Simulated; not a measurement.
Program: an electronic-structure code.

Input:

```yaml
crystal:
  periodic: [false, false, false]
  atoms:
    - { symbol: C, position_ang: [-1.630829, -0.929163, -0.354408] }
    - { symbol: Si, position_ang: [0.012214, 0.000676, -0.245387] }
    - { symbol: "N", position_ang: [0.112791, 0.992422, -1.786256] }
    - { symbol: Si, position_ang: [1.738829, -1.430387, 0.147434] }
    - { symbol: C, position_ang: [-0.130737, 1.12331, 1.173458] }
    - { symbol: O, position_ang: [-1.35388, 1.960809, 1.012376] }
    - { symbol: H, position_ang: [-1.757192, -1.969522, 0.012934] }
    - { symbol: H, position_ang: [-2.344504, -0.24543, 0.140509] }
    - { symbol: H, position_ang: [-1.933065, -0.978818, -1.415117] }
    - { symbol: H, position_ang: [0.946566, 1.332976, -2.382337] }
    - { symbol: H, position_ang: [-0.454686, 0.414375, -2.515599] }
    - { symbol: H, position_ang: [1.772744, -2.691494, -0.70546] }
    - { symbol: H, position_ang: [1.63535, -1.965653, 1.516076] }
    - { symbol: H, position_ang: [2.982036, -0.661294, -0.164468] }
    - { symbol: H, position_ang: [0.759955, 1.854475, 1.123751] }
    - { symbol: H, position_ang: [-0.127094, 0.597519, 2.171938] }
    - { symbol: H, position_ang: [-1.21565, 2.688637, 1.782886] }
basis:
  gaussian: { orbitals: STO-3G }
hamiltonian:
  xc: revpbe
  dispersion: d4
md:
  timestep: 1.0
  n_steps: 25
  ensemble: NVE
  temperature: 1000.0
  initial_velocities: maxwell_boltzmann
  seed: 58586
  friction: 0.001
scf:
  lower_state_search: "off"
```

Command:

```bash
$ dft run input.yaml --threads 1 --pin off --max-ram 2048MiB --backend cpu --events-out ev --progress --plain --runs-dir out
```

Question: What happens when this is run?

Answer: The input was rejected before any iteration.

```
Error: YAML parse error: error: line 29 column 13: unknown variant `NVE`, expected one of nve, nve_milne, nvt_langevin, nvt_nose_hoover, npt_langevin
  --> <input>:29:13
   |
27 |   timestep: 1.0
28 |   n_steps: 25
29 |   ensemble: NVE
   |             ^ unknown variant `NVE`, expected one of nve, nve_milne, nvt_langevin, nvt_nose_hoover, npt_langevin
30 |   temperature: 1000.0
31 |   initial_velocities: maxwell_boltzmann
```

Timing: the revPBE-D4/STO-3G dynamics run behind this (17 atoms in its input) lasted 0.03 s of wall time on one thread of Arm Neoverse N1. The host was shared, so the time is rough. The program was a development build.
